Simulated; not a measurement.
`[SiH3][Se][GeH3]` + `CCC#N` → `C[CH]([GeH3])C#N` + `[SiH3][SeH]`  (formal exchange of groups at a Ge–Se bond)

Isolated molecules relaxed with PBE0-D4/def2-TZVP; ΔE leaves out vibrations. CCSD(T)/CBS adds triple-zeta CCSD(T) − MP2 to the extrapolated MP2 energy (def2 sets, frozen cores). DFT in def2-TZVPP. For Ge, Se outer-core shells are correlated without core-valence functions, which leaves a few kJ/mol of doubt a bond. Scalar relativity is left out up to krypton.

`[SiH3][Se][GeH3]`:

Z-matrix (Å, degrees):
```
Si
Se 1 2.273
H 1 1.483 2 106.5
H 1 1.486 2 110.9 3 119.6
H 1 1.486 2 111.0 3 -119.6
Ge 2 2.358 1 94.9 3 -180.0
H 6 1.536 2 109.7 1 59.9
H 6 1.533 2 105.9 1 179.5
H 6 1.536 2 109.8 1 -60.9
```

`CCC#N`:

```xyz
9

C     0.740   -0.339   -0.617
C    -0.243    0.564    0.123
C    -1.099   -0.179    1.035
N    -1.767   -0.782    1.750
H     0.212   -1.085   -1.211
H     1.360    0.259   -1.286
H     1.393   -0.861    0.083
H    -0.885    1.099   -0.582
H     0.290    1.323    0.704
```

`C[CH]([GeH3])C#N`:

```xyz
12

C    -1.089   -0.984   -0.161
C    -0.135    0.148   -0.547
Ge    1.467    0.190    0.633
C    -0.777    1.442   -0.501
N    -1.283    2.475   -0.431
H    -1.951   -1.015   -0.831
H    -0.576   -1.946   -0.219
H    -1.460   -0.855    0.857
H     0.239   -0.003   -1.564
H     2.406    1.317    0.188
H     2.162   -1.175    0.499
H     0.997    0.406    2.077
```

`[SiH3][SeH]`:

```xyz
6

Si   -0.318    0.277   -0.392
Se    1.301   -1.135    0.370
H    -1.668   -0.157    0.046
H    -0.219    0.206   -1.870
H    -0.084    1.668    0.067
H     0.988   -0.859    1.779
```

| level | ΔE (kJ/mol) |
| --- | --- |
| PBE-D4 | 80.7 |
| B2PLYP | 81.4 |
| r2SCAN | 82.2 |
| HF/def2-TZVPP | 91.8 |
| HF/def2-QZVPP | 91.9 |
| MP2/def2-QZVPP | 78.9 |
| SCS-MP2/def2-QZVPP | 79.2 |
| CCSD/CBS(def2) | 79.6 |

**Question.** What does CCSD(T)/CBS give? (An estimate is asked.)

**Answer.** Computed: +78.3 kJ/mol. The listed levels differ from it by 2.4, 3.1, 3.9, 13.5, 13.6, 0.6, 0.9, 1.3 kJ/mol.

Largest T1 diagnostic among the species: 0.012.

From PBE to PBE0 (25 % exact exchange), in def2-TZVPP and without D4, ΔE moves by +3.0 kJ/mol. In def2-TZVPP, CCSD(T) changes the Hartree–Fock value by −15.7 kJ/mol (the triples alone add −1.3 kJ/mol) and MP2 changes it by −14.3 kJ/mol.

CCSD(T)/CBS has its own doubt, a few kJ/mol and more with outer-core shells, so smaller differences from it don't rank the levels.

Wall times of runs on species here (6 to 12 atoms): PBE-D4/def2-TZVPP single point (4 runs), 1.1 to 2.9 s each; PBE0-D4/def2-TZVPP single point (4 runs), 1.4 to 3 s each; PBE0-D4/def2-TZVP relaxation (4 runs), 6.5 to 26 s each; MP2/def2-QZVPP single point (4 runs), 7.5 to 27 s each; CCSD(T)/def2-TZVPP single point (4 runs), 10 s to 4 min each; PBE0-D4/def2-TZVP vibrational analysis (3 runs), 33 to 96 s each. They ran on 2 to 4 threads of various Arm Neoverse and Intel Xeon processors (where recorded). Some hosts were shared with other jobs. The program was a development build.
